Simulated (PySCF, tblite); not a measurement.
Isomers of C7H7 (doublet state), one GFN2-xTB conformer each. Single-point energies are computed at B3LYP/pcH-1 (PySCF, gas phase, no added dispersion term), electronic only. GFN2-xTB treats the open shell by occupation alone, and not every SCF solution was tested for stability.

| SMILES | GFN2-xTB relative energy (kcal/mol) |
| --- | --- |
| C=C/C(C)=C1[C]=C/1 | 41.7 |
| [CH]=C=C=CC(=C)C | 13.7 |
| C#C/C=C(/C)[C]=C | 8.6 |
| [CH2]C(=C)C=C=C=C | 15.1 |
| [H]/[C]=C/C(C)=C\C#C | 30.6 |
| C#C[C@H]1[CH]CC=C1 | 0.0 |
| C#C/C=C(/[CH2])C=C | 4.4 |

Conformers: `[CH2:1]=[CH:2]/[C:3]([CH3:4])=[C:5]1[C:6]=[CH:7]/1` (doublet state) with C1–C2–C3–C4 0°; `[CH:1]=[C:2]=[C:3]=[CH:4][C:5](=[CH2:6])[CH3:7]` (doublet state) with C3–C4–C5–C6 180°; `[CH2:1][C:2](=[CH2:3])[CH:4]=[C:5]=[C:6]=[CH2:7]` (doublet state) with H–C1–C2–C3 180° and 0°, C1–C2–C4–C5 -3°; `[H]/[C:1]=[CH:2]/[C:3]([CH3:4])=[CH:5]\[C:6]#[CH:7]` (doublet state) with C1–C2–C3–C4 -2°; `[CH:1]#[C:2]/[CH:3]=[C:4](/[CH2:5])[CH:6]=[CH2:7]` (doublet state) with C3–C4–C5–H -1° and 178°, C3–C4–C6–C7 152°.

Question: What does B3LYP/pcH-1 give for the same structures?

Answer: 
```
              SMILES  B3LYP/pcH-1 E (Eh)  B3LYP/pcH-1 (kcal/mol)  GFN2-xTB (kcal/mol)  point group
  C#C/C=C(/[CH2])C=C          -270.83857                     0.0                  4.4           C1
   [CH2]C(=C)C=C=C=C          -270.82733                     7.1                 15.1      near Cs
  C#C[C@H]1[CH]CC=C1          -270.82381                     9.3                  0.0            –
    C#C/C=C(/C)[C]=C          -270.82294                     9.8                  8.6            –
    [CH]=C=C=CC(=C)C          -270.82037                    11.4                 13.7           Cs
[H]/[C]=C/C(C)=C\C#C          -270.79797                    25.5                 30.6      near Cs
  C=C/C(C)=C1[C]=C/1          -270.77705                    38.6                 41.7           C1
```

GFN2-xTB puts C#C[C@H]1[CH]CC=C1 lowest instead; measured from each level's own lowest isomer, the values differ by up to 9.3 kcal/mol (C#C[C@H]1[CH]CC=C1: 0.0 against 9.3). As drawn, the highest has a three-membered ring, which the lowest lacks. Neighbours under 5.0 kcal/mol apart ([CH2]C(=C)C=C=C=C and C#C[C@H]1[CH]CC=C1; C#C[C@H]1[CH]CC=C1 and C#C/C=C(/C)[C]=C; C#C/C=C(/C)[C]=C and [CH]=C=C=CC(=C)C) can change places with a better method, another conformer or zero-point energy.

Question: What happens when harmonic zero-point energies from GFN2-xTB frequencies are added?

Answer: 
| SMILES | ZPE (kcal/mol) | electronic (kcal/mol) | with ZPE (kcal/mol) |
| --- | --- | --- | --- |
| C#C/C=C(/[CH2])C=C | 66.7 | 0.0 | 0.0 |
| [CH2]C(=C)C=C=C=C | 66.0 | 7.1 | 6.4 |
| C#C[C@H]1[CH]CC=C1 | 67.8 | 9.3 | 10.4 |
| C#C/C=C(/C)[C]=C | 66.1 | 9.8 | 9.2 |
| [CH]=C=C=CC(=C)C | 66.2 | 11.4 | 11.0 |
| [H]/[C]=C/C(C)=C\C#C | 66.0 | 25.5 | 24.8 |
| C=C/C(C)=C1[C]=C/1 | 66.9 | 38.6 | 38.9 |

The zero-point energies span 1.8 kcal/mol. The lowest isomer stays, but the order above it changes.

Question: As an exercise, what shares would exp(−E/RT) give at 1000 K from these electronic energies alone (no entropy, no degeneracies)?

Answer: RT = 1.987 kcal/mol: C#C/C=C(/[CH2])C=C 95.4 %, [CH2]C(=C)C=C=C=C 2.7 %, C#C[C@H]1[CH]CC=C1 0.9 %, C#C/C=C(/C)[C]=C 0.7 %, [CH]=C=C=CC(=C)C 0.3 %, [H]/[C]=C/C(C)=C\C#C under 0.1 %, C=C/C(C)=C1[C]=C/1 under 0.1 %.

Wall-clock times with 14 atoms in the input: PySCF (7 runs), 26 to 74 s each. They ran on one thread of various AMD EPYC and Arm Neoverse processors. Each time covers all that its run computed. The hosts were shared with other jobs, which can slow a run.
